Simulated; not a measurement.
System: F3 (charge -1, singlet). The trifluoride anion, linear and symmetric (D∞h, F–F 1.728 Å).
Geometry: optimised at B3LYP-D3(BJ)/def2-TZVP.

Property: vertical ionisation energy (to the doublet state of charge +0; each state is the SCF solution reached for its spin; the UHF <S^2> is 1.52 for the doublet (pure: 0.75); for the singlet the Hartree-Fock reference is unstable and T1 is 0.030), in eV. Frozen core in correlated methods unless marked; unrestricted references for open shells; no spin-orbit coupling. Non-relativistic. Anions need diffuse functions: plain sets have none, and the def2-D sets add few, on some elements no p functions. 

| level | program | vertical ionisation energy (eV) |
|---|---|---|
| SVWN5/def2-TZVPD | unnamed code | 5.91 |
| PBE/def2-TZVPD | unnamed code | 5.62 |
| r2SCAN/def2-TZVPD | unnamed code | 5.82 |
| CAM-B3LYP/def2-TZVPD | unnamed code | ___ |
| wB97M-V/def2-TZVPD | unnamed code | 5.27 |
| wB97X-V/def2-TZVPD | unnamed code | ___ |
| CCSD/aug-cc-pVDZ | unnamed code | 4.81 |
| CCSD(T)/aug-cc-pVDZ | unnamed code | 5.35 |
| CCSD(T)/aug-cc-pVTZ | unnamed code | ___ |

Q: Fill in the missing entries.

A: 
- CAM-B3LYP/def2-TZVPD, vertical ionisation energy (eV): 5.52
- wB97X-V/def2-TZVPD, vertical ionisation energy (eV): 5.28
- CCSD(T)/aug-cc-pVTZ, vertical ionisation energy (eV): 5.44
